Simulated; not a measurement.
Fractional charge and spin in the 7s shell of mendelevium: the spin-up occupation runs from 0 to 1 and the spin-down occupation from 0 to 1; the fullest corner is Md, [Rn] 5f(up 6.5, down 6.5) 7s(up 1, down 1). Method: scalar-relativistic Kohn-Sham, LDA (Slater exchange, Perdew-Wang correlation), spin-polarised, spherical densities, finite nucleus; Fermi nuclear charge, rms radius of each element as measured or else 0.836 A^(1/3) + 0.57 fm; computed with a radial shooting solver on a logarithmic mesh with Libxc functionals. Energy (eV) minus the two flat planes that join the four corners (they meet along the diagonal where the two added fractions sum to one electron); zero is where a piecewise linear energy would lie.

down \ up       0    0.25     0.5    0.75       1
0           0.000  -0.542  -0.729  -0.549   0.000
0.25       -0.542  -0.673  -0.449   0.137  -0.495
0.5        -0.729  -0.449   0.182  -0.413  -0.658
0.75       -0.549   0.137  -0.413  -0.621  -0.491
1           0.000  -0.495  -0.658  -0.491   0.000

Corners above the fullest one (they belong to Md+ and the next ion): (up 1, down 0) 6.882 eV, (up 0, down 1) 6.882 eV, (up 0, down 0) 20.075 eV. With half an added electron in each spin the energy lies 0.182 eV from the planes, and with half an added electron in spin up alone -0.729 eV. The planes are only a guide here: the flat-plane condition holds for ground states with one frontier orbital, while other shells are open and held unpolarised.

Cost: 15 timed runs behind this took 0.29 to 3.8 s of wall time each (median 0.31 s), on one thread (processor not recorded).
